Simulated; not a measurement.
## Molecular dynamics of CH$_{5}$ClGe

The input (input.yaml):

```yaml
crystal:
  periodic: [false, false, false]
  atoms:
    - { symbol: Ge, position_ang: [0.141617, 0.094463, -0.504757] }
    - { symbol: Cl, position_ang: [1.433447, -0.241405, 1.788033] }
    - { symbol: H, position_ang: [1.652434, 0.109548, 0.250607] }
    - { symbol: H, position_ang: [-0.872186, 1.188072, -0.095701] }
    - { symbol: C, position_ang: [-0.89654, -1.565832, -0.657924] }
    - { symbol: H, position_ang: [-1.52544, -1.707057, 0.221551] }
    - { symbol: H, position_ang: [-1.546842, -1.490693, -1.533573] }
    - { symbol: H, position_ang: [-0.241987, -2.427395, -0.779236] }
basis:
  gaussian: { orbitals: def2-SVP }
hamiltonian:
  xc: hf
md:
  timestep: 0.5
  n_steps: 200
  ensemble: nve
  temperature: 100.0
  initial_velocities: maxwell_boltzmann
  seed: 3845
```

Command:

```bash
$ dft run input.yaml --threads 1 --pin off --max-ram 2048MiB --backend cpu --events-out ev --progress --plain --runs-dir out
```

It starts at the highest image of a converged band. Of that band: Neighbouring images differ by up to 1.3 eV, so the band resolves the path poorly. A vibrational analysis at the climbing image gives one clearly imaginary mode, 1420i cm⁻¹: a first-order saddle point.

Output, in part (one step line in 4, the closing report, with atoms numbered from 0):

```
md step     0: t =     0.00 fs  T =   100.0 K  F+E_penalty+E_count = -70073.03978023 eV  E_kin = 0.077556 eV  conserved = -70072.96222423 eV  (36 SCF iters)
md step     4: t =     2.00 fs  T =    81.2 K  F+E_penalty+E_count = -70073.02493564 eV  E_kin = 0.062989 eV  conserved = -70072.96194666 eV  (30 SCF iters)
md step     8: t =     4.00 fs  T =    81.2 K  F+E_penalty+E_count = -70073.02494724 eV  E_kin = 0.062962 eV  conserved = -70072.96198488 eV  (29 SCF iters)
md step    12: t =     6.00 fs  T =    99.7 K  F+E_penalty+E_count = -70073.03933151 eV  E_kin = 0.077336 eV  conserved = -70072.96199543 eV  (31 SCF iters)
md step    16: t =     8.00 fs  T =   152.6 K  F+E_penalty+E_count = -70073.07994099 eV  E_kin = 0.118342 eV  conserved = -70072.96159895 eV  (30 SCF iters)
md step    20: t =    10.00 fs  T =   336.9 K  F+E_penalty+E_count = -70073.22294414 eV  E_kin = 0.261318 eV  conserved = -70072.96162570 eV  (36 SCF iters)
md step    24: t =    12.00 fs  T =   688.1 K  F+E_penalty+E_count = -70073.49496409 eV  E_kin = 0.533656 eV  conserved = -70072.96130812 eV  (37 SCF iters)
md step    28: t =    14.00 fs  T =  1293.7 K  F+E_penalty+E_count = -70073.96526229 eV  E_kin = 1.003372 eV  conserved = -70072.96189023 eV  (36 SCF iters)
md step    32: t =    16.00 fs  T =  2019.0 K  F+E_penalty+E_count = -70074.52909696 eV  E_kin = 1.565881 eV  conserved = -70072.96321616 eV  (35 SCF iters)
md step    36: t =    18.00 fs  T =  2536.8 K  F+E_penalty+E_count = -70074.93158184 eV  E_kin = 1.967443 eV  conserved = -70072.96413932 eV  (35 SCF iters)
md step    40: t =    20.00 fs  T =  2638.6 K  F+E_penalty+E_count = -70075.01061827 eV  E_kin = 2.046357 eV  conserved = -70072.96426121 eV  (36 SCF iters)
md step    44: t =    22.00 fs  T =  2363.1 K  F+E_penalty+E_count = -70074.79586429 eV  E_kin = 1.832689 eV  conserved = -70072.96317552 eV  (25 SCF iters)
md step    48: t =    24.00 fs  T =  2017.5 K  F+E_penalty+E_count = -70074.52728668 eV  E_kin = 1.564727 eV  conserved = -70072.96255935 eV  (25 SCF iters)
md step    52: t =    26.00 fs  T =  1789.4 K  F+E_penalty+E_count = -70074.35030940 eV  E_kin = 1.387775 eV  conserved = -70072.96253450 eV  (25 SCF iters)
md step    56: t =    28.00 fs  T =  1695.1 K  F+E_penalty+E_count = -70074.27722476 eV  E_kin = 1.314678 eV  conserved = -70072.96254670 eV  (25 SCF iters)
md step    60: t =    30.00 fs  T =  1680.2 K  F+E_penalty+E_count = -70074.26654946 eV  E_kin = 1.303130 eV  conserved = -70072.96341959 eV  (25 SCF iters)
md step    64: t =    32.00 fs  T =  1529.3 K  F+E_penalty+E_count = -70074.14914176 eV  E_kin = 1.186047 eV  conserved = -70072.96309464 eV  (25 SCF iters)
md step    68: t =    34.00 fs  T =  1380.4 K  F+E_penalty+E_count = -70074.03200891 eV  E_kin = 1.070591 eV  conserved = -70072.96141810 eV  (24 SCF iters)
md step    72: t =    36.00 fs  T =  1659.9 K  F+E_penalty+E_count = -70074.24995563 eV  E_kin = 1.287387 eV  conserved = -70072.96256878 eV  (28 SCF iters)
md step    76: t =    38.00 fs  T =  2093.9 K  F+E_penalty+E_count = -70074.58787284 eV  E_kin = 1.623966 eV  conserved = -70072.96390699 eV  (28 SCF iters)
md step    80: t =    40.00 fs  T =  2280.6 K  F+E_penalty+E_count = -70074.73223134 eV  E_kin = 1.768743 eV  conserved = -70072.96348825 eV  (27 SCF iters)
md step    84: t =    42.00 fs  T =  2310.0 K  F+E_penalty+E_count = -70074.75419799 eV  E_kin = 1.791542 eV  conserved = -70072.96265622 eV  (27 SCF iters)
md step    88: t =    44.00 fs  T =  2437.6 K  F+E_penalty+E_count = -70074.85276476 eV  E_kin = 1.890508 eV  conserved = -70072.96225698 eV  (26 SCF iters)
md step    92: t =    46.00 fs  T =  2793.7 K  F+E_penalty+E_count = -70075.12941235 eV  E_kin = 2.166683 eV  conserved = -70072.96272984 eV  (34 SCF iters)
md step    96: t =    48.00 fs  T =  3233.1 K  F+E_penalty+E_count = -70075.47129371 eV  E_kin = 2.507432 eV  conserved = -70072.96386182 eV  (34 SCF iters)
md step   100: t =    50.00 fs  T =  3405.1 K  F+E_penalty+E_count = -70075.60539470 eV  E_kin = 2.640850 eV  conserved = -70072.96454468 eV  (32 SCF iters)
md step   104: t =    52.00 fs  T =  3103.9 K  F+E_penalty+E_count = -70075.37122082 eV  E_kin = 2.407285 eV  conserved = -70072.96393574 eV  (30 SCF iters)
md step   108: t =    54.00 fs  T =  2503.7 K  F+E_penalty+E_count = -70074.90513362 eV  E_kin = 1.941803 eV  conserved = -70072.96333053 eV  (31 SCF iters)
md step   112: t =    56.00 fs  T =  1870.1 K  F+E_penalty+E_count = -70074.41295465 eV  E_kin = 1.450406 eV  conserved = -70072.96254889 eV  (32 SCF iters)
md step   116: t =    58.00 fs  T =  1457.7 K  F+E_penalty+E_count = -70074.09272851 eV  E_kin = 1.130567 eV  conserved = -70072.96216150 eV  (32 SCF iters)
md step   120: t =    60.00 fs  T =  1363.3 K  F+E_penalty+E_count = -70074.01998747 eV  E_kin = 1.057314 eV  conserved = -70072.96267364 eV  (33 SCF iters)
md step   124: t =    62.00 fs  T =  1439.0 K  F+E_penalty+E_count = -70074.07895256 eV  E_kin = 1.116052 eV  conserved = -70072.96290009 eV  (33 SCF iters)
md step   128: t =    64.00 fs  T =  1587.2 K  F+E_penalty+E_count = -70074.19381070 eV  E_kin = 1.230932 eV  conserved = -70072.96287901 eV  (33 SCF iters)
md step   132: t =    66.00 fs  T =  1784.4 K  F+E_penalty+E_count = -70074.34698019 eV  E_kin = 1.383937 eV  conserved = -70072.96304355 eV  (32 SCF iters)
md step   136: t =    68.00 fs  T =  1994.0 K  F+E_penalty+E_count = -70074.50912518 eV  E_kin = 1.546488 eV  conserved = -70072.96263685 eV  (32 SCF iters)
md step   140: t =    70.00 fs  T =  2308.6 K  F+E_penalty+E_count = -70074.75298770 eV  E_kin = 1.790439 eV  conserved = -70072.96254867 eV  (33 SCF iters)
md step   144: t =    72.00 fs  T =  2751.7 K  F+E_penalty+E_count = -70075.09703010 eV  E_kin = 2.134087 eV  conserved = -70072.96294350 eV  (27 SCF iters)
md step   148: t =    74.00 fs  T =  3186.9 K  F+E_penalty+E_count = -70075.43556493 eV  E_kin = 2.471596 eV  conserved = -70072.96396889 eV  (27 SCF iters)
md step   152: t =    76.00 fs  T =  3343.5 K  F+E_penalty+E_count = -70075.55760595 eV  E_kin = 2.593083 eV  conserved = -70072.96452312 eV  (27 SCF iters)
md step   156: t =    78.00 fs  T =  3083.6 K  F+E_penalty+E_count = -70075.35543126 eV  E_kin = 2.391517 eV  conserved = -70072.96391378 eV  (26 SCF iters)
md step   160: t =    80.00 fs  T =  2575.3 K  F+E_penalty+E_count = -70074.96030799 eV  E_kin = 1.997265 eV  conserved = -70072.96304306 eV  (26 SCF iters)
md step   164: t =    82.00 fs  T =  2070.1 K  F+E_penalty+E_count = -70074.56783722 eV  E_kin = 1.605518 eV  conserved = -70072.96231902 eV  (26 SCF iters)
md step   168: t =    84.00 fs  T =  1781.4 K  F+E_penalty+E_count = -70074.34374719 eV  E_kin = 1.381601 eV  conserved = -70072.96214641 eV  (25 SCF iters)
md step   172: t =    86.00 fs  T =  1731.5 K  F+E_penalty+E_count = -70074.30584154 eV  E_kin = 1.342844 eV  conserved = -70072.96299720 eV  (26 SCF iters)
md step   176: t =    88.00 fs  T =  1731.6 K  F+E_penalty+E_count = -70074.30553898 eV  E_kin = 1.342975 eV  conserved = -70072.96256439 eV  (26 SCF iters)
md step   180: t =    90.00 fs  T =  1867.6 K  F+E_penalty+E_count = -70074.41091184 eV  E_kin = 1.448443 eV  conserved = -70072.96246850 eV  (24 SCF iters)
md step   184: t =    92.00 fs  T =  2146.6 K  F+E_penalty+E_count = -70074.62813329 eV  E_kin = 1.664816 eV  conserved = -70072.96331691 eV  (36 SCF iters)
md step   188: t =    94.00 fs  T =  2350.4 K  F+E_penalty+E_count = -70074.78631266 eV  E_kin = 1.822869 eV  conserved = -70072.96344389 eV  (35 SCF iters)
md step   192: t =    96.00 fs  T =  2367.3 K  F+E_penalty+E_count = -70074.80047768 eV  E_kin = 1.835983 eV  conserved = -70072.96449496 eV  (36 SCF iters)
md step   196: t =    98.00 fs  T =  2023.7 K  F+E_penalty+E_count = -70074.53291822 eV  E_kin = 1.569473 eV  conserved = -70072.96344564 eV  (35 SCF iters)
md step   200: t =   100.00 fs  T =  1621.0 K  F+E_penalty+E_count = -70074.21932481 eV  E_kin = 1.257162 eV  conserved = -70072.96216250 eV  (35 SCF iters)
Total energy: -70074.21932481 eV, -2575.1800621750 hartree
Atom 0 at     0.155139     0.129549    -0.488885 Å, force     2.775175     1.555832     0.346338 eV/Å
Atom 1 at     1.356872    -0.336050     1.772105 Å, force    -1.512050     0.538342    -2.465057 eV/Å
Atom 2 at     1.394731     0.474825    -1.396015 Å, force    -0.442107    -0.733128     0.320522 eV/Å
Atom 3 at    -0.368398     1.667438    -0.401125 Å, force    -0.378997    -1.811683     0.378702 eV/Å
Atom 4 at    -0.821870    -1.561601    -0.600332 Å, force     0.367119    -0.145461     0.992829 eV/Å
Atom 5 at    -1.194784    -1.265006     0.419024 Å, force    -1.202784    -1.855939    -1.003711 eV/Å
Atom 6 at    -1.435414    -2.092500    -1.387264 Å, force    -0.224282     2.040143     0.905105 eV/Å
Atom 7 at    -0.101181    -2.362267    -0.440723 Å, force     0.617926     0.411894     0.525271 eV/Å
Dipole moment:    -0.635523    -0.104674    -0.814263 e Å
```

The run went to its last step. The conserved energy stayed within 0.3 meV per atom of its start (net change 0.0078 meV per atom), so the integration is sound. The kinetic energy rose, since the run started high on the potential surface and went downhill. A run of 0.1 ps of so small a system gives no equilibrium averages. The orbitals stay closed-shell, which can raise the energy where a bond breaks towards radicals; this wasn't checked here.

Between its relaxed ends the band would form Cl2–H3 and break Ge1–Cl2, Ge1–H3. These pairs go: Cl2–H3 1.59 → 3.27 Å, Ge1–Cl2 2.65 → 2.60 Å, Ge1–H3 1.69 → 1.57 Å. In the last frame they stand as before the step (other bonds may differ from the relaxed reactants and products). It ends as one piece, CH5ClGe. Pairs count as bonded within 1.25 times the sum of covalent radii (0.12 Å more for H–H).

Last frame:

```xyz
8
Properties=species:S:1:pos:R:3
Ge 0.155 0.130 -0.489
Cl 1.357 -0.336 1.772
H 1.395 0.475 -1.396
H -0.368 1.667 -0.401
C -0.822 -1.562 -0.600
H -1.195 -1.265 0.419
H -1.435 -2.092 -1.387
H -0.101 -2.362 -0.441
```

Run time: 2.9 min on 1 thread of AMD EPYC 9R45 96-Core Processor (Zen 5), with other jobs on the host, peak memory 0.19 GiB.
